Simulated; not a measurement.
Cost and result for the atomization energy of C₂H₆FGaO, SMILES `[CH3][GaH][O]CF` (11 atoms, 10 bonds).

Z-matrix (Å, degrees):
```
C
Ga 1 1.953
H 1 1.090 2 112.0
H 1 1.092 2 110.3 3 -121.7
H 1 1.092 2 109.0 3 120.7
O 2 1.817 1 117.5 3 165.8
H 2 1.557 1 132.5 3 -12.5
C 6 1.355 2 121.7 1 11.9
F 8 1.397 6 110.6 2 53.2
H 8 1.095 6 110.0 2 170.5
H 8 1.099 6 113.5 2 -65.0
```

The species carries charge 0 and has multiplicity 1. Correlated methods include outer-core shells of Ga, which these sets cover unevenly. Scalar relativity is left out up to krypton. The geometry is a stationary point of PBE0-D4/def2-TZVP. It is one conformer, not always the lowest. Program: an electronic-structure code. All runs use 4 threads of an Arm Neoverse V1 on a shared host. Times are those of one run each, without the atoms' runs, and a repeat can differ threefold. Electronic energies, without spin–orbit coupling; frozen cores. CCSD(T)/CBS adds CCSD(T) − MP2 in def2-TZVPP to the MP2 limit, and its time is that of the two runs behind it. T1 = 0.013. With those shells the extrapolation isn't a true limit. B3LYP takes the VWN-RPA correlation (the form of Gaussian; ORCA's B3LYP/G).

CCSD(T)/CBS is a level of theory with its own doubt, some kJ/mol a heavy atom from the limit and from the frozen cores, so smaller differences don't rank the functionals.

```tsv
level	functions	wall time
PBE-D4/def2-TZVPP (with forces)	256	2.9 s
PBE0-D4/def2-TZVPP	256	3.9 s
B3LYP-D4/def2-TZVPP (with forces)	256	6 s
r2SCAN-D4/def2-TZVPP (with forces)	256	6.5 s
B2PLYP/def2-TZVPP	256	6.5 s
ωB97X-V/def2-TZVPP	256	9.5 s
ωB97M-V/def2-TZVPP (with forces)	256	14 s
MP2/def2-QZVPP	497	29 s
CCSD(T)/def2-TZVPP	256	5.2 min
CCSD(T)/CBS(def2)	–	5.7 min
```

Q: What atomization energy does each give, and how far from CCSD(T)/CBS? (Best estimate.)

A: the program gave:
| level | atomization (kcal/mol) | difference from CCSD(T)/CBS | per bond |
| --- | --- | --- | --- |
| PBE-D4/def2-TZVPP (with forces) | 953.5 | 14.7 | 1.5 |
| PBE0-D4/def2-TZVPP | 934.3 | -4.5 | -0.4 |
| B3LYP-D4/def2-TZVPP (with forces) | 931.7 | -7.1 | -0.7 |
| r2SCAN-D4/def2-TZVPP (with forces) | 940.1 | 1.3 | 0.1 |
| B2PLYP/def2-TZVPP | 926.0 | -12.8 | -1.3 |
| ωB97X-V/def2-TZVPP | 939.3 | 0.5 | 0.1 |
| ωB97M-V/def2-TZVPP (with forces) | 936.7 | -2.1 | -0.2 |
| MP2/def2-QZVPP | 948.0 | 9.2 | 0.9 |
| CCSD(T)/def2-TZVPP | 918.2 | -20.6 | -2.1 |
| CCSD(T)/CBS(def2) | 938.8 | 0.0 | 0.0 |

In def2-TZVPP, CCSD(T) changes the Hartree–Fock value by +243.1 kcal/mol (the triples alone add +13.9 kcal/mol) and MP2 changes it by +260.7 kcal/mol; breaking electron pairs costs correlation energy, which Hartree–Fock lacks. The D4 term adds +7.6 kcal/mol with B3LYP and +4.0 kcal/mol with PBE0; it sums over pairs of atoms, weighted by their polarisabilities, and B3LYP, whose exchange is more repulsive, gets the larger term. From PBE to PBE0 (25 % exact exchange), in def2-TZVPP and without D4, the atomization energy moves by −18.4 kcal/mol: exact exchange takes away binding that semilocal exchange gives to molecules.
